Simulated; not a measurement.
PBE-D3(BJ) against CCSD(T) for [YF2]+, multiplicity 1. Each level is taken at its own relaxed geometries (where no basis is named, def2-TZVP with def2 ECPs; correlated levels with the program's default frozen cores; DFT functionals carry a dispersion term only where D3 is named).

The structure compared is the lowest at CCSD(T) among those that both levels reach and that pass the checks made (modes over 15 cm⁻¹, clear bonding, no singlet with degenerate open orbitals and, where defined, T1 under 0.022 for singlets or 0.03 for open shells and <S²> within 0.1 of the pure value). Its geometry at PBE-D3(BJ):

```xyz
3

Y      0.0000     0.0000    -0.7377
F      1.5674     0.0000     0.3688
F     -1.5674     0.0000     0.3688
```
Charge +1, spin multiplicity 1.

```tsv
quantity	PBE-D3(BJ)	PBE0-D3(BJ)	CCSD(T)
mean F–Y bond (Å)	1.919	1.907	___
highest mode (cm⁻¹)	672	692	___
harmonic zero-point energy (kcal/mol)	2.12	2.18	___
```

Q: Estimate the withheld CCSD(T) values from the levels shown.

A: 
- mean F–Y bond (Å), CCSD(T): 1.928
- highest mode (cm⁻¹), CCSD(T): 675
- harmonic zero-point energy (kcal/mol), CCSD(T): 2.12

PBE-D3(BJ) − CCSD(T): mean F–Y bond (Å) -0.009; highest mode (cm⁻¹) -3; harmonic zero-point energy (kcal/mol) 0.00.

The ab initio and DFT runs are restricted. CCSD(T) started from a stationary point reached with PBE0-D3(BJ)/def2-TZVP with def2 ECPs. Only some starts were tried; other isomers or loose complexes may lie lower. Modes are matched by rank, not by symmetry. 

CCSD(T) is a level with limits of its own, so these are differences from it and not errors. Differences are taken before rounding.
Like structures have the same bonds, angles within 12° and torsions within 30°; open shells and d-metal species must also agree within 0.045 Å and 12 % in the top mode, and such a diatomic may not be both longer by over 0.015 Å and stiffer by over 3 % at one level, to screen out the grossest mismatches of electronic state.
CCSD(T): Frozen orbitals beyond the core potentials: 2.
Bonds are judged by distance (1.2 times the sum of covalent radii, 1.32 for bridging hydrogen, 1.5 where pieces are held stiffly; atoms across a flat four-ring of two O, N, S or halogen bridges, and doubly bridged s-block atoms, are not joined).
